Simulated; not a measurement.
Relaxations of different proposals for one formula. [AlH2]+. Multiplicity 1 throughout.

Calculation: PBE-D3(BJ)/def2-TZVP, restricted as run.

|  | start | first stationary point | final structure | point group | ΔE (kcal/mol) |
|---|---|---|---|---|---|
| A | bent 150 | minimum | same bonds, linear | D∞h | 0.0 |
| B | linear | minimum | same bonds, linear | D∞h | 0.0 |
| C | bent 90 | minimum | same bonds, linear | D∞h | 0.0 |
| D | bent 120 | minimum | same bonds, linear | D∞h | 0.0 |

ΔE is the electronic energy of the final structure above the lowest one found. Bonds are judged by distance (1.2 times the sum of covalent radii, 1.32 for bridging hydrogen, 1.5 where pieces are held stiffly; atoms across a flat four-ring of two O, N, S or halogen bridges, and doubly bridged s-block atoms, are not joined). A few starts can't show that the lowest structure is among them.
